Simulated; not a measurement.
Ligand exchange: C2H7BO + C2H2O3S → CH5BO2 + C3H4O2S

Species: C2H7BO `CBOC`, singlet; C2H2O3S `C#CS(=O)(=O)O`, singlet; CH5BO2 `COBO`, singlet; C3H4O2S `C#CS(C)(=O)=O`, singlet. The partners trade CH3 for OH: B–CH3 and S–OH bonds give way to B–OH and S–CH3.

Shapes, held fixed at every level: PBE0-D4/def2-TZVP. Flexible molecules stand in one conformer, not always the lowest. Programs: an electronic-structure code. The zero-point and thermal change to 298 K, harmonic and unscaled (PBE0-D4/def2-TZVP), is +3.7 kJ/mol.

| level | kind | ΔH(298 K) (kJ/mol) | less CCSD(T)/CBS estimate |
| --- | --- | --- | --- |
| HF/def2-SVP | Hartree–Fock | -149.8 | -31.1 |
| SPW92/def2-TZVPP | LDA | -108.0 | +10.7 |
| r2SCAN-D4/def2-TZVPP | meta-GGA | -112.8 | +5.9 |
| r2SCAN0-D4/def2-TZVPP | global hybrid | -115.2 | +3.5 |
| CCSD(T)/def2-TZVPP | coupled cluster or CI | -117.4 | +1.3 |
| CCSD/def2-TZVPP | coupled cluster or CI | -118.4 | +0.3 |
| CCSD(T)/CBS estimate | coupled cluster or CI | -118.7 | 0.0 |

The highest level, CCSD(T)/CBS estimate, gives ΔH(298 K) = -118.7 kJ/mol; the levels span -149.8 to -108.0. The column of differences is taken from that level and isn't an error. No measured value is set beside it here. The CBS estimate extrapolates MP2 from def2-TZVPP and def2-QZVPP and adds CCSD(T) − MP2 in the triple-zeta set, cores frozen.

Timing: 24 of the runs behind this (inputs of 8 to 11 atoms) needed 0.9 s to 2.7 min of wall time each (median 4.5 s), on 2 to 4 threads of Arm Neoverse V1 or Arm Neoverse V2 (where recorded). Some hosts were shared with other jobs. The program was a development build.
